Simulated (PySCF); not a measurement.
## Computed vibrations of [ThON]−

[ThON]− (singlet). PySCF 2.14.0, RKS PBE, Th Stuttgart RSC 1997 with ECP60, O def2-SVP, N def2-SVP; non-relativistic Hamiltonian with scalar-relativistic core potentials where named; density fitting; no spin-orbit coupling. Central differences of gradients.

```xyz
3

Th    0.0000    0.0000   -0.0213
O     0.0000    0.0000    1.9756
N     0.0000    0.0000   -1.9035
```

Run from Python with OMP_NUM_THREADS=2. Where DIIS fails, smearing, a level shift and second-order steps follow.
It took 72 s on 2 threads of Arm Neoverse V2, with other jobs on the host.

What are the harmonic wavenumbers and infrared intensities?

Modes are labelled in C∞v; negative numbers are unstable modes, those under 60 cm⁻¹ near the noise; a finer grid moves soft modes by up to 10 cm⁻¹.
```json
{"cm⁻¹": "-113", "km/mol": "–", "symmetry": "π"}
{"cm⁻¹": "-113", "km/mol": "–", "symmetry": "π"}
{"cm⁻¹": "630", "km/mol": "276.7", "symmetry": "σ+"}
{"cm⁻¹": "827", "km/mol": "182.4", "symmetry": "σ+"}
```

Is this a minimum?

No: 2 unstable; the lowest moves the atoms so:
```
Th  -0.09  0.00  0.00
O    0.63 -0.02  0.00
N    0.77 -0.02  0.00
```
